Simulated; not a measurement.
Results of a calculation; reference values are marked as such.
The tin ion Sn2+, 48 electrons, occupied as [Kr] 4d10 5s2. Level of theory: scalar-relativistic Kohn-Sham, PBE, spin-unpolarised, spherical densities, point nucleus (a radial shooting solver on a logarithmic mesh with Libxc functionals).

Normalised radial functions P(r) = r R(r), r in bohr:

```
   r/bohr * 3s (the largest magnitude, 1.95, reaches the edge; | marks zero)
 0.001782                             |  *
 0.002377                             |   *
  0.00317                             |   *
 0.004228                             |    *
 0.005639                             |      *
 0.007521                             |       *
  0.01003                             |        *
  0.01338                             |        *
  0.01784                             |        *
   0.0238                             |      *
  0.03174                             |  *
  0.04234                          *  |
  0.05647                   *         |
  0.07531              *              |
  0.09965               *             |
   0.1329                       *     |
   0.1773                             |       *
   0.2364                             |                     *
   0.3153                             |                          *
   0.4206                             |                    *
    0.561                             |          *
   0.7482                             |  *
   0.9979                             |*
    1.331                             *
    1.775                             *
    2.368                             *
    3.158                             *
    4.212                             *
    5.618                             *
    7.493                             *
```

3s: eigenvalue -862.76 eV, 2 radial nodes at r = 0.0366, 0.152 bohr, <r> = 0.339 bohr, 90 % of the charge inside 0.499 bohr.

Timing: the run behind this took 0.14 s on one thread of Intel Xeon Platinum 8488C. The host was shared, so the time is rough.
